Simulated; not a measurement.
Start from `C#CC(=C)[SiH3]` and change one atom or group to get `C=C(F)[SiH3]`.

PBE0-D4/def2-TZVP geometries, multiplicity 1.

| property | `C#CC(=C)[SiH3]` |
| --- | --- |
| HOMO–LUMO gap (ωB97M-V/def2-TZVPP) / eV | 10.23 |
| LUMO energy (ωB97M-V/def2-TZVPP) / eV | 0.80 |
| HOMO energy (PBE0/def2-TZVPP) / eV | -7.31 |
| HOMO–LUMO gap (B3LYP/def2-TZVPP) / eV | 5.62 |
| size of the dipole moment (PBE/def2-TZVPP) / D | 0.47 |
| LUMO energy (PBE/def2-TZVPP) / eV | -2.21 |

(1) Give the same properties after the change, and the shifts. (An estimate is asked.)

Results:

(1) Computed: 
```tsv
property	`C=C(F)[SiH3]`	shift
HOMO–LUMO gap (ωB97M-V/def2-TZVPP) / eV	11.77	1.54
LUMO energy (ωB97M-V/def2-TZVPP) / eV	1.70	0.90
HOMO energy (PBE0/def2-TZVPP) / eV	-7.82	-0.51
HOMO–LUMO gap (B3LYP/def2-TZVPP) / eV	6.95	1.33
size of the dipole moment (PBE/def2-TZVPP) / D	1.17	0.70
LUMO energy (PBE/def2-TZVPP) / eV	-1.40	0.81
```

With PBE0 the HOMO falls by 0.51 eV and the LUMO rises by 0.85 eV, so the gap widens by about 1.36 eV. PBE moves the HOMO by -0.31 eV and ωB97M-V by -0.65 eV. Dipoles are sizes alone; their direction can turn.

B3LYP here is the variant with VWN-RPA as its local correlation; programs differ in this.

Positive LUMOs are unbound, so they and the gaps depend on the basis.

Wall times of runs on species here (9 to 11 atoms): PBE0-D4/def2-TZVPP single point (2 runs), 1.5 to 2.3 s each on 2 to 4 threads; PBE0-D4/def2-TZVP vibrational analysis, 94 s on 2 threads. They ran on Arm Neoverse V2 or Intel Xeon 6975P-C. The hosts were shared, so the times are rough. The program was a development build.
